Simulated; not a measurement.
The numbers below are computed, except where a source is named.
Kinetic energies: the exact non-interacting value of the Kohn-Sham orbitals and orbital-free approximations, as 100 (|E| - |E exact|)/|E exact|, negative where the magnitude is too small. Species: No2+ [Rn] 5f14; Be [He] 2s2; Fm77+ [Ar] 3d5; Kr3+ [Ar] 3d10 4s2 4p3. Code: a radial shooting solver on a logarithmic mesh with Libxc functionals. Model: non-relativistic Kohn-Sham, exchange-only B88, spin-polarised, spherical densities, point nucleus. Every spin shell is full or empty, so the densities are truly spherical. Functionals are evaluated on that one density, not self-consistently.

| functional | No2+ | Be | Fm77+ | Kr3+ |
|---|---|---|---|---|
| exact (hartree) | 32789.4 | 14.5664 | 24647.1 | 2749.52 |
| Thomas-Fermi | -4.26 | -10.23 | -5.55 | -5.89 |
| von Weizsacker | -67.39 | -6.41 | -57.43 | -53.57 |
| TF + vW | +28.35 | +83.36 | +37.02 | +40.54 |
| LC94 | +0.04 | +0.13 | -0.11 | +0.03 |
| APBEK | +0.06 | +0.14 | -0.07 | +0.11 |
| Perdew 92 | -0.63 | +0.19 | -0.81 | -0.72 |
| Pearson | -0.76 | -4.16 | -1.19 | -1.08 |
| LKT | +14.53 | +54.37 | +19.82 | +21.83 |
| PG1 | +11.30 | +46.94 | +15.68 | +17.25 |
| DePristo-Kress | -0.19 | -1.35 | -0.24 | -0.08 |
| Ernzerhof | -0.45 | +2.27 | -0.43 | -0.38 |

Cost: 4 timed runs behind this took 0.14 to 0.51 s of wall time each, on one thread (processor not recorded).
